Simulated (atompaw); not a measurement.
## How hard is this gold (Au) PAW (atompaw) potential?

```
Element                 : Au
Generator               : atompaw 4.2.0.5
Type                    : PAW
Functional              : LDA (PW92)
Relativity              : scalar-relativistic
Frozen core             : [Kr] 4d10 4f14
Valence charge          : 19
Reference configuration : 5s2 5p6 5d10 6s1 6p0
Partial waves           : 5s (bound): rc 1.70 bohr; 6s (bound): rc 1.70 bohr; 5p (bound): rc 1.50 bohr; 6p (bound, empty): rc 1.60 bohr; 5d (bound): rc 1.70 bohr; 5d channel at 3.6 Ry: rc 1.55 bohr
Local potential         : ultrasoft scheme with l = 3 at 0.5 Ry, radius 1.20 bohr
Core correction         : smooth core density matched at 1.20 bohr
Augmentation charge     : besselshape compensation charge, radius 1.40 bohr; PAW radius 1.70 bohr; waves and projectors: custom polynom gramschmidtortho
```

The pseudo-atom Hamiltonian at the reference potential is diagonalised in spherical Bessel functions j_l(qr) that vanish at 20 bohr, with q² up to the cutoff. All-electron valence levels (Ry): 5s -7.9950, 6s -0.4471, 5p -4.4144, 6p -0.0648, 5d -0.5230.

Task: How do the lowest levels (Ry) of each channel move with the cutoff, and are there ghosts?

Result:

```tsv
cutoff (Ry)	s #1	s #2	s #3	p #1	p #2	d #1	d #2	f #1	Σ f·Δε (mRy)
8	-7.4413	-0.3666	0.0186	-2.4106	-0.0083	0.0100	0.0796	0.1157	18540.3
18	-7.9906	-0.4462	0.0135	-4.1974	-0.0587	-0.4416	0.0706	0.1157	2125.4
30	-7.9935	-0.4467	0.0135	-4.4108	-0.0646	-0.5203	0.0703	0.1157	52.0
50	-7.9949	-0.4471	0.0135	-4.4135	-0.0648	-0.5226	0.0703	0.1157	9.0
70	-7.9950	-0.4471	0.0135	-4.4143	-0.0648	-0.5229	0.0703	0.1157	1.3
110	-7.9950	-0.4471	0.0135	-4.4144	-0.0648	-0.5230	0.0703	0.1157	0.2
400	-7.9950	-0.4471	0.0135	-4.4144	-0.0648	-0.5230	0.0703	0.1157	0.0
```

Result: no extra level below or beside the all-electron valence levels (s, p, d, f tested); 10 mRy is reached at 50 Ry and 1 mRy at 90 Ry.

Run time: the atompaw run behind this took 7.5 s of wall time on one thread (processor not recorded).
